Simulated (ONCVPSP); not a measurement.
**Pseudopotential generation for indium (In): ONCV, PBE, scalar-relativistic.**

indium, optimised norm-conserving Vanderbilt (ONCV), made with ONCVPSP 4.0.1 (PBE, scalar-relativistic). Core [Kr], reference 4d10 5s2 5p1. Waves: 5s: rc 2.30 bohr, ncon 5, nbas 10, qcut 3.2 1/bohr, 2 projectors, debl 3.8 Ha; 5p: rc 2.15 bohr, ncon 4, nbas 7, qcut 4.6 1/bohr, 2 projectors, debl 2.5 Ha; 4d: rc 1.10 bohr, ncon 4, nbas 8, qcut 8 1/bohr, 3 projectors, debl 1.1 Ha; f scattering state at 0.16 Ha: rc 2.20 bohr, ncon 4, nbas 7, qcut 4.7 1/bohr, 3 projectors, debl 1.2 Ha. Local part: polynomial inside 0.95 bohr (lpopt 5, dvloc0 1 Ha). Core correction: Teter function, fcfact 3.5, rcfact 1.6.

All-electron outer shells of the reference configuration (PBE, scalar-relativistic, ld1.x):

```tsv
shell	level (eV)	outermost node (bohr)	outermost maximum (bohr)
4s	-119.66	0.41	0.77
4p	-78.13	0.42	0.82
4d	-18.62	0.40	0.94
5s	-8.21	1.02	2.16
5p	-2.52	1.14	2.85
```

Problem. Does the generator finish with these settings?

Solution. Yes, a potential is produced and its reference levels are reproduced.

Problem. Estimate the cutoffs (Ha) at which the residual kinetic energy of the hardest occupied pseudo-wave falls to 1 and 0.1 mHa per electron.

Solution. 65 Ha and 180 Ha.

Problem. Does the potential have ghost states?

Solution. Ghosts flagged at negative energy: s at -173.2 eV, p at -35.1 eV, d at -159.3 eV; GHOST(+) flagged for s at 141.8 eV. A true bound ghost makes a file unfit for plane-wave use.

Problem. Which valence shell sets the plane-wave cutoff?

Solution. 4d: 65 Ha for 1 mHa per electron, against 5 Ha for 5s.

Its largest configuration-test error is -25 meV (4d10 5s1 5p0). 1 of 4 tests not solved or not reliable.

The ONCVPSP run behind this needed 8.1 s on one thread (processor not recorded).
